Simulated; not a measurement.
W II, configuration [Xe] 4f14 5d2 6s1 7s2 (not the ground configuration). All-electron calculation, scalar-relativistic Kohn-Sham, exchange-only PBE, spin-polarised, spherical densities, finite nucleus; open shells are filled with parallel spins first (spin-orbit coupling, left out, can overturn this in heavy ions); Fermi nuclear charge, rms radius 5.3658 fm. Program: a radial shooting solver on a logarithmic mesh with Libxc functionals.

Local quantities along the radius. ELF = 1/(1 + alpha^2) is the electron localisation function; alpha = (tau - tau_W)/tau_unif compares the Pauli kinetic energy density with that of the uniform gas (summed over spins); 4 pi r^2 rho is in e/bohr; s = |grad rho|/(2 (3 pi^2)^(1/3) rho^(4/3)) is the reduced gradient; -r V(r) is the screened charge that the Kohn-Sham potential of spin up presents (atomic units). tau is taken from the large components.

r (bohr)	ELF	alpha	4 pi r^2 rho	s	-r V(r)
0.001105	0.999	0.02374	8.961	0.8391	73.55
0.001296	0.999	0.02464	11.40	0.7790	73.45
0.001521	0.999	0.02582	14.44	0.7286	73.35
0.001799	0.999	0.02746	18.38	0.6849	73.22
0.002112	0.999	0.02950	22.96	0.6513	73.07
0.002478	0.999	0.03217	28.46	0.6248	72.90
0.002908	0.999	0.03566	34.94	0.6050	72.70
0.00344	0.998	0.04055	42.81	0.5909	72.45
0.004037	0.998	0.04686	51.27	0.5837	72.18
0.004737	0.997	0.05549	60.46	0.5825	71.86
0.005559	0.995	0.06758	70.05	0.5873	71.49
0.006576	0.993	0.08599	79.96	0.5988	71.04
0.007717	0.988	0.1121	88.53	0.6163	70.54
0.009056	0.977	0.1520	95.42	0.6397	69.97
0.01063	0.956	0.2146	99.85	0.6679	69.32
0.01257	0.907	0.3210	101.3	0.6991	68.54
0.01475	0.810	0.4847	99.60	0.7224	67.69
0.01731	0.651	0.7329	95.80	0.7244	66.72
0.02032	0.473	1.056	91.69	0.6832	65.63
0.02403	0.353	1.355	89.73	0.5775	64.33
0.0282	0.336	1.406	92.60	0.4400	62.95
0.0331	0.413	1.192	101.2	0.3268	61.43
0.03884	0.554	0.8970	114.3	0.2809	59.75
0.04595	0.687	0.6754	128.2	0.3010	57.79
0.05392	0.742	0.5903	135.8	0.3594	55.72
0.06327	0.713	0.6351	133.7	0.4306	53.47
0.07425	0.587	0.8395	122.9	0.4819	51.02
0.08784	0.408	1.204	109.6	0.4553	48.24
0.1031	0.345	1.379	104.6	0.3315	45.43
0.121	0.442	1.123	110.9	0.2227	42.50
0.142	0.619	0.7840	121.6	0.2270	39.45
0.1679	0.721	0.6214	123.2	0.3232	36.13
0.1971	0.678	0.6893	107.7	0.4490	32.88
0.2312	0.462	1.080	83.07	0.5298	29.59
0.2714	0.272	1.638	65.85	0.4123	26.27
0.321	0.354	1.350	65.36	0.1867	22.90
0.3767	0.593	0.8279	73.59	0.1737	19.79
0.4421	0.708	0.6418	75.24	0.2806	16.79
0.5188	0.683	0.6813	64.29	0.4134	14.06
0.6137	0.543	0.9172	45.95	0.5373	11.58
0.7202	0.389	1.254	31.15	0.5815	9.607
0.8451	0.354	1.351	22.29	0.5353	7.993
0.9918	0.453	1.098	17.26	0.5135	6.697
1.173	0.565	0.8782	12.99	0.5995	5.595
1.377	0.555	0.8950	8.986	0.7562	4.749
1.616	0.442	1.123	5.612	0.9315	4.088
1.896	0.340	1.394	3.335	1.072	3.591
2.243	0.336	1.406	1.926	1.227	3.191
2.632	0.348	1.370	1.090	1.559	2.852
3.089	0.096	3.070	0.5533	2.005	2.547
3.625	0.021	6.842	0.3218	1.276	2.324
4.288	0.068	3.694	0.3638	0.1027	1.916
5.032	0.754	0.5716	0.5078	0.2138	2.033
5.905	0.990	0.1003	0.5035	0.8583	1.815
6.929	0.999	0.02361	0.3435	1.532	1.601
8.197	1.000	0.006076	0.1616	2.577	1.505
9.619	1.000	0.001767	0.05616	4.501	1.470
11.29	1.000	0.0005416	0.01315	8.849	1.361
13.25	1.000	0.0001769	0.001933	19.82	1.211
15.67	1.000	0.00005599	0.0001483	54.09	1.095

On this mesh the ELF has minima near r = 0.028, 0.10, 0.27, 0.85, 2.2, 3.6 bohr, which separate the shells, and maxima near 0.054 (0.74), 0.17 (0.72), 0.44 (0.71), 1.2 (0.56), 2.6 (0.35).

Cost: the calculation behind this took 0.44 s of wall time on one thread of Arm Neoverse N1. The host was shared with other jobs, which can slow a run.
